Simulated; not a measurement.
Reaction (substitution at a C–O bond): `BOC(C)C` + `[OH][InH2]` → `CC(C)[O][InH2]` + `BO`

Isolated molecules relaxed with PBE0-D4/def2-TZVP; ΔE leaves out vibrations. CCSD(T)/CBS adds triple-zeta CCSD(T) − MP2 to the extrapolated MP2 energy (def2 sets, frozen cores). This one scheme is used for every species. Functionals use def2-TZVPP. HSE06 is defined as in plane-wave codes. def2 core potentials past Kr. For In outer-core shells are correlated without core-valence functions, which leaves a few kJ/mol of doubt a bond. Each species was taken in one conformer, which may not be the lowest.

Task: Is it downhill or uphill in electronic energy at CCSD(T)/CBS, and by how much? (Best estimate.)

Result: The calculation gave: Uphill: ΔE = +0.09 eV.

Task: What do these levels give: PBE-D4, revPBE-D4, HSE06-D4, revPBE, PBE0, MP2/def2-SVP? (Estimate.)

Result: the program gave: PBE-D4 0.10, revPBE-D4 0.09, HSE06-D4 0.10, revPBE 0.12, PBE0 0.12, MP2/def2-SVP -0.02 eV.

Largest T1 diagnostic among the species: 0.017.

In def2-TZVPP, CCSD(T) changes the Hartree–Fock value by −0.04 eV (the triples alone add −0.01 eV) and MP2 changes it by −0.04 eV. At CCSD(T), def2-SVP lies −0.11 eV from the extrapolated value and def2-TZVPP −0.00 eV. The D4 term adds −0.03 eV with B3LYP and −0.02 eV with PBE0; it sums over pairs of atoms, weighted by their polarisabilities, and B3LYP, whose exchange is more repulsive, gets the larger term.

B3LYP here is the variant with VWN-RPA as its local correlation; programs differ in this.

Wall times of runs on species here (5 to 14 atoms): revPBE-D4/def2-TZVPP single point (4 runs), 0.55 to 2.8 s each on 2 to 4 threads, plus one NVIDIA H100 GPU for one of the runs; PBE0-D4/def2-TZVP vibrational analysis (4 runs), 13 s to 2.8 min each on 2 to 4 threads, plus one NVIDIA H100 GPU for one of the runs. The processor was AMD EPYC 7R13 (where recorded). Some hosts and some GPUs were shared with other jobs. The program was a development build.
